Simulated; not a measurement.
Values are calculated unless marked as measured or tabulated.
Er2+, configuration [Xe] 4f12. Code: a radial shooting solver on a logarithmic mesh with Libxc functionals. Model: scalar-relativistic Kohn-Sham, exchange-only r2SCAN, spin-polarised, spherical densities, finite nucleus; open shells are filled with parallel spins first (spin-orbit coupling, left out, can overturn this in heavy ions); meta-GGA in the generalised Kohn-Sham scheme; Fermi nuclear charge, rms radius 5.2516 fm.

Unscreened Slater integrals over Kohn-Sham orbitals (eV). They are taken over the spin-up orbitals. Empty in this configuration: 6s.

integral     value
F0(4f,4f)   31.818
F2(4f,4f)   14.734
F4(4f,4f)   9.1738
F6(4f,4f)   6.5809
F0(4f,5p)   19.886
F2(4f,5p)   6.7350
G2(4f,5p)   3.6346
G4(4f,5p)   2.7533
F0(4f,5s)   22.545
G3(4f,5s)   4.2448
F0(4f,6s)   9.2627
G3(4f,6s)  0.36017
F0(5p,5p)   16.602
F2(5p,5p)   8.9239
F0(5p,5s)   17.851
G1(5p,5s)   11.880
F0(5p,6s)   8.8140
G1(5p,6s)  0.70713
F0(5s,5s)   19.512
F0(5s,6s)   8.9636
G0(5s,6s)  0.38099
F0(6s,6s)   7.1153

Derived for the open shells (J is the average intra-shell exchange parameter used in DFT+U). 4f: F4/F2 = 0.623, F6/F2 = 0.447, J = (286 F2 + 195 F4 + 250 F6)/6435 = 1.188 eV.

Timing: the run behind this needed 0.29 s of wall time on one thread (processor not recorded).
